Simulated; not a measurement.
The numbers below are computed, except where a source is named.
The meitnerium anion Mt- inside a hard spherical wall (all orbitals vanish at R), configuration held at [Rn] 5f14 6d8 7s2 and not refilled when levels cross. Code: a radial shooting solver on a logarithmic mesh with Libxc functionals. Model: scalar-relativistic Kohn-Sham, PBE, spin-polarised, spherical densities, finite nucleus; open shells are filled with parallel spins first (spin-orbit coupling, left out, can overturn this in heavy ions); Fermi nuclear charge, rms radius 6.02 fm (estimated from 0.836 A^(1/3) + 0.57 fm). Eigenvalues in eV for spin up, with the zero of energy where the potential of the charges vanishes at infinity; a dash marks a level that is unbound or too diffuse for the functional's potential to be trusted. A positive occupied level is held by the wall or, in an anion where self-interaction has pushed it up, behind a barrier. The pressure on the wall is -dE/dV.

R (bohr)	E (hartree)	kinetic (hartree)	e(6p)	e(5f)	e(7s)	e(6d)	e(7p, empty)	e(7d, empty)	pressure (GPa)
20	-43589.4171	56377.794	-43.059	-42.077	-1.695	1.032	2.488	2.897	0.000383
12	-43589.4161	56377.791	-42.824	-41.848	-1.512	1.245	3.641	5.401	0.00667
10	-43589.4144	56377.798	-42.665	-41.689	-1.394	1.387	4.174	6.956	0.0384
6	-43589.3431	56378.199	-40.493	-39.463	0.322	3.297	8.062	16.858	5.06
5	-43589.1909	56378.965	-37.982	-36.814	2.555	5.521	12.060	25.110	25.1
3.5	-43587.7916	56384.982	-27.024	-24.604	15.768	16.340	33.634	61.330	459
2.5	-43580.6867	56413.651	-3.103	3.049	62.042	45.881	101.80	154.03	6360
1.5	-43491.9210	56738.890	151.00	133.13	420.63	249.37	542.77	661.90	306000

Timing: 8 timed runs behind this needed 0.35 to 0.6 s of wall time each (median 0.4 s), on one thread (processor not recorded).
